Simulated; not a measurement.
Calculated with an electronic-structure code (gas phase, PBE0-D4/def2-TZVP geometries, no zero-point term in ΔE). CCSD(T)/CBS adds triple-zeta CCSD(T) − MP2 to the extrapolated MP2 energy (def2 sets, frozen cores). Functionals use def2-TZVPP. One conformer a species, not always the lowest.

Reaction (substitution at a C–O bond): `C=C(C=N)OC` + `C[NH][AlH][Cl]` → `C[N](C)[AlH][Cl]` + `C=C(O)C=N`

`C=C(C=N)OC`:

Cartesian coordinates in Å:
```
C 1.314 1.183 0.526
C 0.488 0.408 -0.171
C 0.976 -0.683 -1.031
N 0.272 -1.376 -1.821
O -0.861 0.617 -0.180
C -1.569 -0.162 0.772
H 0.943 2.000 1.132
H 2.383 1.018 0.482
H 2.048 -0.886 -0.969
H -0.699 -1.053 -1.781
H -2.629 0.029 0.608
H -1.299 0.134 1.791
H -1.368 -1.231 0.645
```

`C[NH][AlH][Cl]`:

```xyz
9

C     0.272    0.384   -1.200
N     0.587   -0.098    0.129
Al   -0.486   -0.458    1.474
Cl   -2.545   -0.169    1.178
H     0.742    1.351   -1.410
H     0.587   -0.319   -1.979
H    -0.807    0.517   -1.299
H     1.580   -0.233    0.259
H     0.070   -0.977    2.848
```

`C[N](C)[AlH][Cl]`:

Z-matrix (Å, degrees):
```
C
N 1 1.443
H 1 1.099 2 111.3
H 1 1.099 2 111.3 3 119.7
H 1 1.091 2 110.8 3 -120.2
C 2 1.444 1 112.6 3 -59.8
Al 2 1.762 1 125.6 3 120.2
H 6 1.099 2 111.5 1 60.0
H 6 1.093 2 110.9 1 180.0
H 6 1.099 2 111.5 1 -60.0
Cl 7 2.101 2 118.1 1 0.0
H 7 1.571 2 120.9 1 -180.0
```

`C=C(O)C=N`:

```xyz
10

C     1.215    1.104    0.374
C     0.526   -0.020    0.171
O     1.029   -1.248    0.356
C    -0.868    0.005   -0.281
N    -1.452   -1.107   -0.451
H     0.737    2.059    0.202
H     2.244    1.089    0.707
H     0.303   -1.860    0.131
H    -1.320    0.987   -0.445
H    -2.414   -1.009   -0.764
```

CCSD(T)/CBS gives -49.8 kJ/mol.

(1) Another level gave -60.5 kJ/mol. Which?
A. ωB97X-V/def2-TZVPP
B. r2SCAN0-D4/def2-TZVPP
C. PBE/def2-TZVPP
D. LDA (SPW92)/def2-TZVPP

Largest T1 diagnostic among the species: 0.013.

Results:

(1) C. PBE -60.5, ωB97X-V -48.2, r2SCAN0-D4 -55.1, LDA (SPW92) -74.6 kJ/mol.

From PBE to PBE0 (25 % exact exchange), in def2-TZVPP and without D4, ΔE moves by +3.3 kJ/mol. Leaving LDA and LC-ωPBE aside and taking each functional with its dispersion term where it has one, the values, not all of them listed here, spread over 14.8 kJ/mol, from PBE-D4 to BHLYP-D4. LDA lies −14.1 kJ/mol from PBE without D4. In def2-TZVPP, CCSD(T) changes the Hartree–Fock value by −15.5 kJ/mol (the triples alone add −2.5 kJ/mol) and MP2 changes it by −21.1 kJ/mol.

CCSD(T)/CBS has its own doubt, a few kJ/mol and more with outer-core shells, so smaller differences from it don't rank the levels.

Wall-clock times of runs on species here (9 to 13 atoms): LC-wPBE/def2-TZVPP single point (3 runs), 2.5 to 3.4 s each; PBE0-D4/def2-TZVPP single point (4 runs), 2.8 to 6.5 s each; BHLYP-D4/def2-TZVPP single point (4 runs), 3 to 6.5 s each; wB97X-V/def2-TZVPP single point (4 runs), 8 to 18 s each; PBE0-D4/def2-TZVP relaxation (4 runs), 23 to 50 s each; PBE0-D4/def2-TZVP vibrational analysis (4 runs), 2.5 to 4.2 min each. They ran on 2 to 4 threads of Arm Neoverse V1 or Arm Neoverse V2 (where recorded). Some hosts were shared, so the times are rough. The program was a development build.
